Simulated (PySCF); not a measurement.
How a change of structure moves an absorption spectrum

Theory: PySCF, TDDFT wB97X-D/def2-SVPD, vertical, gas phase, core orbitals frozen in the response. Geometries: GFN2-xTB; one conformer of each isolated species. Triplets are in the Tamm–Dancoff approximation. 'Strongest' means the level of largest summed f among the lowest 8 singlets; it needn't be the same kind of state in each.

Parent: `[SiH3]N([SiH3])[SiH2]S`, with lowest singlet excitation energy 6.23 eV, energy of the strongest computed level 7.59 eV, mean static polarisability 103.4 au, oscillator strength of the strongest level 0.03, S1–T1 gap 0.37 eV. Its spectrum: 199 nm (f 0.013); 196 nm (f 0.013); 189 nm (f 0.030); 183 nm (f 0.002); 180 nm (f 0.028).

Shifts from the parent:

```json
{"change": "H on Si replaced by CH3", "SMILES": "C[Si@@H](S)N([SiH3])[SiH3]", "Δ S1 (eV)": "+0.02", "Δ strongest (eV)": "+0.01", "Δ α (au)": "+12.0", "Δ f (strongest)": "+0.02", "Δ S1−T1 (eV)": "-0.02"}
{"change": "H on Si replaced by CN", "SMILES": "N#C[Si@@H](S)N([SiH3])[SiH3]", "Δ S1 (eV)": "-0.31", "Δ strongest (eV)": "-1.13", "Δ α (au)": "+12.0", "Δ f (strongest)": "-0.02", "Δ S1−T1 (eV)": "-0.10"}
{"change": "H on Si replaced by NH2", "SMILES": "N[Si@@H](S)N([SiH3])[SiH3]", "Δ S1 (eV)": "+0.26", "Δ strongest (eV)": "-0.20", "Δ α (au)": "+7.1", "Δ f (strongest)": "+0.03", "Δ S1−T1 (eV)": "-0.03"}
{"change": "H on Si replaced by N=CH2", "SMILES": "C=N[Si@@H](S)N([SiH3])[SiH3]", "Δ S1 (eV)": "-2.11", "Δ strongest (eV)": "-0.43", "Δ α (au)": "+17.3", "Δ f (strongest)": "0.00", "Δ S1−T1 (eV)": "+0.17"}
```

**Question.** Predict the same shifts for this change: H on Si replaced by vinyl (`C=C[Si@H](S)N([SiH3])[SiH3]`).

**Answer.** Δ lowest singlet excitation energy -0.36 eV, Δ energy of the strongest computed level -0.44 eV, Δ mean static polarisability +22.2 au, Δ oscillator strength of the strongest level +0.15, Δ S1–T1 gap +1.06 eV. Spectrum: 211 nm (f 0.001); 201 nm (f 0.007); 193 nm (f 0.003); 187 nm (f 0.030); 183 nm (f 0.006). S1 falls most with H on Si replaced by N=CH2 (-2.11 eV), and it rises most with H on Si replaced by NH2 (+0.26 eV). S1 is simply the lowest singlet of each species and needn't be the same kind of state throughout. Over these 5 changes the shifts of S1 and of the HOMO–LUMO gap correlate with r = 0.93.

Lowest levels of each derivative:
- `C[Si@@H](S)N([SiH3])[SiH3]`: 6.25 eV (f 0.003); 6.48 eV (f 0.009); 6.64 eV (f 0.048)
- `N#C[Si@@H](S)N([SiH3])[SiH3]`: 5.92 eV (f 0.004); 6.17 eV (f 0.006); 6.45 eV (f 0.019)
- `C=C[Si@H](S)N([SiH3])[SiH3]`: 5.87 eV (f 0.001); 6.18 eV (f 0.007); 6.42 eV (f 0.003)
- `N[Si@@H](S)N([SiH3])[SiH3]`: 6.50 eV (f 0.002); 6.55 eV (f 0.011); 7.02 eV (f 0.021)
- `C=N[Si@@H](S)N([SiH3])[SiH3]`: 4.13 eV (f 0.001); 5.93 eV (f 0.006); 6.31 eV (f 0.015)

Cost: 6 timed runs behind this (TDDFT wB97X-D/def2-SVPD; inputs of 14 to 18 atoms) took 1.7 to 2.6 min of wall time each (median 2.1 min), on one thread of Intel Xeon at 2.5 GHz. The hosts were shared with other jobs.
